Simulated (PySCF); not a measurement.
How PBE and B3LYP compare on the dipole moment of molecules with a metal or metalloid centre.

Values in D, from PySCF. Where two bases are given, the first is that of PBE. B3LYP is a level with its own limits.

| system | basis | PBE | B3LYP | PBE − B3LYP |
|---|---|---|---|---|
| Ga2(mu-Cl)2(H)4 singlet | def2-TZVP | 0.00 | 0.00 | 0.00 |
| Si(H)3(OMe) singlet | def2-TZVP | 1.00 | 1.06 | -0.06 |
| In(Me)(OH)2(MeCN) singlet | def2-TZVP | 3.57 | 3.60 | -0.02 |
| Ge(H)2(SMe)2 singlet | def2-TZVP | 0.66 | 0.61 | 0.05 |
| Al(H)(Vi)2 singlet | def2-TZVP | 0.66 | 0.63 | 0.03 |
| Ge(F)2(Me)2 singlet | def2-TZVP | 3.32 | 3.47 | -0.15 |
| Ga(OH)3 singlet | def2-TZVP | 0.00 | 0.00 | 0.00 |
| Cl[SiH2]O[Si](Cl)(Cl)Cl singlet | def2-TZVP | 1.25 | 1.34 | -0.09 |
| [OH][Al]([OH])[NH][SiH2]F singlet | def2-TZVP | 1.45 | 1.47 | -0.03 |
| CB(C)C[Si](F)(F)F singlet | def2-TZVP | 2.97 | 3.10 | -0.13 |
| Zn(F)(I) singlet | def2-TZVP | 1.45 | 1.51 | -0.06 |
| Te(tBu)(NH2) singlet | def2-SVP | 0.56 | 0.47 | 0.09 |
| Ge(Vi)(OMe)(NH2)2 singlet | def2-SVP | 1.21 | 1.31 | -0.10 |
| Si(H)(Et)(NH2)(NMe2) singlet | def2-SVP | 1.37 | 1.37 | 0.00 |
| F[Si](F)(F)CC[Si](F)(F)F singlet | def2-TZVP | 0.01 | 0.01 | 0.00 |
| Be(Br)(SeH) singlet | def2-TZVP | 0.62 | 0.61 | 0.01 |
| Ga(Br)(NH2)2 singlet | def2-TZVP | 2.87 | 2.88 | -0.01 |
| Ge(I)(Me)3 singlet | def2-TZVP | 2.90 | 2.95 | -0.05 |
| Al2(mu-Me)2(H)4 singlet | def2-TZVP | 0.54 | 0.50 | 0.04 |
| Si(H)(Cl)2(Vi) singlet | def2-TZVP | 2.21 | 2.30 | -0.09 |
| Si(All)2(Cl)(Me) singlet | def2-SVP | 1.56 | 1.57 | 0.00 |
| Sn(Me)2(OH)(NH2) singlet | def2-TZVP | 1.67 | 1.80 | -0.13 |
| Al(H)(F)(OH) singlet | def2-TZVP | 0.93 | 0.90 | 0.03 |
| Al(F)(Cl)(Br) singlet | def2-TZVP | 0.66 | 0.67 | -0.01 |

The mean difference from B3LYP is -0.03 D (median -0.01) and the mean absolute one 0.05 D (median 0.03); PBE lies above in 7 and below in 17 of 24 cases. It is closest for Ga2(mu-Cl)2(H)4 singlet (0.00), Ga(OH)3 singlet (0.00), F[Si](F)(F)CC[Si](F)(F)F singlet (0.00) and furthest off for Ge(F)2(Me)2 singlet (-0.15), CB(C)C[Si](F)(F)F singlet (-0.13), Sn(Me)2(OH)(NH2) singlet (-0.13).
